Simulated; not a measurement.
Reactions of `[NH2][SnH2][SiH2]O`.

Program: an electronic-structure code. Geometries: PBE0-D4/def2-TZVP. ΔE: electronic, gas phase. CCSD(T)/CBS is the MP2 limit (def2-TZVPP, def2-QZVPP) plus CCSD(T) − MP2 in def2-TZVPP, frozen cores. This one scheme is used for every species. Elements past krypton have def2 core potentials. For Ga, Sn outer-core shells are correlated without core-valence functions, which leaves a few kJ/mol of doubt a bond. Scalar relativity is left out up to krypton. One conformer a species, not always the lowest.

Question: Order these by ΔE at CCSD(T)/CBS, lowest first. (Best estimate.)
A. `[NH2][SnH2][SiH2]O` + `N[SiH2][SiH3]` → `O[SiH2]N[SiH2][SiH3]` + `[NH2][SnH3]`
B. `[NH2][SnH2][SiH2]O` + `O[SiH2]CCl` → `[NH2][SnH2][Cl]` + `O[SiH2]C[SiH2]O`
C. `[NH2][SnH2][SiH2]O` + `[NH2][GaH][OH]` → `[NH2][GaH][O][SiH2]O` + `[NH2][SnH3]`

Answer: B (-1.80 eV), C (-1.08 eV), A (-0.51 eV).

Largest T1 diagnostic: 0.014, for `[NH2][GaH][OH]`.

Wall times of runs on species here: PBE0-D4/def2-TZVP vibrational analysis (3 runs), 56 s to 2.3 min each. They ran on 2 threads of Arm Neoverse V1 (where recorded). Some shared hosts; development build.
